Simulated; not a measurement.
Er+, 67 electrons, occupied as [Kr] 4d10 4f12 5s2 5p5 6s2 (not the ground configuration). All-electron calculation, Dirac Kohn-Sham, BLYP, spin-unpolarised, spherical densities, point nucleus; open shells are shared between the two j in proportion to 2j + 1. Program: a radial shooting solver on a logarithmic mesh with Libxc functionals.

Unscreened Slater integrals over Kohn-Sham orbitals (cm^-1). Large and small components are both included. Empty in this configuration: 5d3/2.

integral          value
F0(6s1/2,6s1/2)   58315
F0(6s1/2,4f7/2)   75904
G3(6s1/2,4f7/2)  3009.0
F0(6s1/2,4f5/2)   76001
G3(6s1/2,4f5/2)  2904.4
F0(6s1/2,5p3/2)   72071
G1(6s1/2,5p3/2)  6393.2
F0(6s1/2,5d3/2)   66099
G2(6s1/2,5d3/2)   21450
F0(4f7/2,4f7/2)  254400
F2(4f7/2,4f7/2)  117560
F4(4f7/2,4f7/2)   73130
F6(4f7/2,4f7/2)   52438
F0(4f7/2,4f5/2)  256810
F2(4f7/2,4f5/2)  118830
F4(4f7/2,4f5/2)   73948
G2(4f7/2,4f5/2)  118510
G4(4f7/2,4f5/2)   73762
G6(4f7/2,4f5/2)   52903
F0(4f7/2,5p3/2)  158390
F2(4f7/2,5p3/2)   53492
G2(4f7/2,5p3/2)   28718
G4(4f7/2,5p3/2)   21833
F0(4f7/2,5d3/2)  108820
F2(4f7/2,5d3/2)   25601
G3(4f7/2,5d3/2)   10310
G5(4f7/2,5d3/2)  7649.5
F0(4f5/2,4f5/2)  259270
F2(4f5/2,4f5/2)  120140
F4(4f5/2,4f5/2)   74801
F0(4f5/2,5p3/2)  159020
F2(4f5/2,5p3/2)   53013
G2(4f5/2,5p3/2)   27889
G4(4f5/2,5p3/2)   21305
F0(4f5/2,5d3/2)  109050
F2(4f5/2,5d3/2)   25156
G1(4f5/2,5d3/2)   13079
G3(4f5/2,5d3/2)  9906.0
F0(5p3/2,5p3/2)  131980
F2(5p3/2,5p3/2)   70850
F0(5p3/2,5d3/2)   99733
F2(5p3/2,5d3/2)   45994
G1(5p3/2,5d3/2)   53485
G3(5p3/2,5d3/2)   32566
F0(5d3/2,5d3/2)   83477
F2(5d3/2,5d3/2)   42099

The run behind this took 0.32 s (wall time) on one thread (processor not recorded).
